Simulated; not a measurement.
Consider the substitution at a C–C bond: `C=C(C)C=S` + HI → `C=C(C)I` + `C=S`.

Computed with an electronic-structure code on PBE0-D4/def2-TZVP structures; ΔE is electronic, products minus reactants. CBS: MP2 limit from def2 TZ/QZ plus the TZ coupled-cluster correction, frozen cores. This one scheme is used for every species. def2 core potentials past Kr. For I outer-core shells are correlated without core-valence functions, which leaves a few kJ/mol of doubt a bond. Each species was taken in one conformer, which may not be the lowest.

`C=C(C)C=S`:

Z-matrix (Å, degrees):
```
C
C 1 1.491
H 1 1.092 2 110.5
H 1 1.090 2 111.1 3 121.4
H 1 1.093 2 110.5 3 -117.3
C 2 1.453 1 119.5 3 58.6
C 2 1.341 1 123.2 3 -121.4
S 6 1.618 2 126.2 1 -0.0
H 6 1.092 2 114.3 1 180.0
H 7 1.084 2 121.8 1 -0.0
H 7 1.085 2 121.0 1 180.0
```

HI:

Cartesian coordinates in Å:
```
I 0.337 -0.578 -0.447
H -0.337 0.578 0.447
```

`C=C(C)I`:

Cartesian coordinates in Å:
```
C 0.193 0.256 1.371
C -0.372 -0.071 0.221
C 0.292 -0.083 -1.110
I -2.397 -0.637 0.188
H -0.340 0.248 2.313
H 1.239 0.549 1.385
H 0.256 -1.080 -1.556
H -0.207 0.598 -1.803
H 1.337 0.220 -1.009
```

`C=S`:

```xyz
4

C    -0.107   -0.021    0.008
S     1.458    0.287   -0.103
H    -0.782    0.604    0.592
H    -0.569   -0.870   -0.497
```

```json
{"species": "`C=C(C)C=S`", "CCSD(T)/CBS(def2) energy (Eh)": "-553.55954"}
{"species": "HI", "CCSD(T)/CBS(def2) energy (Eh)": "-298.03592"}
{"species": "`C=C(C)I`", "CCSD(T)/CBS(def2) energy (Eh)": "-414.58666"}
{"species": "`C=S`", "CCSD(T)/CBS(def2) energy (Eh)": "-436.98974"}
```

(1) Work out ΔE.

Largest T1 diagnostic among the species: 0.016.

Answers

(1) ΔE = (-414.58666) + (-436.98974) − (-553.55954) − (-298.03592) = 0.01906 Eh = +50.0 kJ/mol.

In def2-TZVPP, CCSD(T) changes the Hartree–Fock value by −5.6 kJ/mol (the triples alone add +0.7 kJ/mol) and MP2 changes it by −6.3 kJ/mol.

Wall-clock times of runs on species here (2 to 11 atoms): PBE0-D4/def2-TZVPP single point (4 runs), 0.35 to 2.9 s each; PBE0-D4/def2-TZVP relaxation (4 runs), 2 to 39 s each; PBE0-D4/def2-TZVP vibrational analysis (3 runs), 3.6 s to 2.4 min each; CCSD(T)/def2-TZVPP single point (4 runs), 0.8 s to 2.3 min each. They ran on 2 to 4 threads of Arm Neoverse V1 (where recorded). Some hosts were shared, and the program was a development build.
